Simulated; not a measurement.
CH6B2FN. The species carries charge 0 and has multiplicity 1. The bonds changed during the relaxation, so this is another structure than the one it started from.

```csv
atom,x (Å),y (Å),z (Å)
B1,-1.360,0.363,-0.330
B2,0.014,1.021,0.325
C3,1.019,0.011,-0.123
N4,1.118,-1.284,0.180
F5,0.227,2.329,0.579
H6,-1.513,-0.805,-0.515
H7,-2.212,1.160,-0.607
H8,-1.017,0.484,1.001
H9,1.722,0.333,-0.891
H10,0.484,-1.678,0.856
H11,1.519,-1.935,-0.475
```

List the harmonic frequencies (cm⁻¹, unscaled) at PBE0-D4/def2-TZVP. (An estimate is asked.)

Computed: 127, 203, 266, 320, 473, 529, 586, 614, 696, 756, 857, 938, 1007, 1042, 1138, 1167, 1286, 1347, 1431, 1569, 1679, 1931, 2573, 2673, 3147, 3586, 3699.

Is this a minimum?

Yes, all 27 modes are real.

Give the ideal-gas thermochemistry at 298.15 K and 1 bar (rigid rotor, harmonic oscillator; point group C1, symmetry number 1).

Zero-point energy 213.2 kJ/mol; H(298) − E = 231.8 kJ/mol; entropy 318.3 J/(mol·K), of which translation 162.3, rotation 108.1, vibration 47.9; G(298) − E = 136.9 kJ/mol.

And at 400, 500, 600, 800 and 1000 K?


```tsv
T (K)	H − E (kJ/mol)	S (J/mol/K)	G − E (kJ/mol)
400	243.2	351.0	102.8
500	256.6	380.6	66.2
600	271.6	408.1	26.8
800	305.8	457.0	-59.8
1000	343.8	499.4	-155.6
```

Rotational constants (cm⁻¹)?

0.2845, 0.1154, 0.0875.

Wall times of runs on this molecule (11 atoms): PBE0-D4/def2-TZVP relaxation, 23 s; PBE0-D4/def2-TZVP vibrational analysis, 82 s. They ran on 4 threads (processor not recorded). The program was a development build.
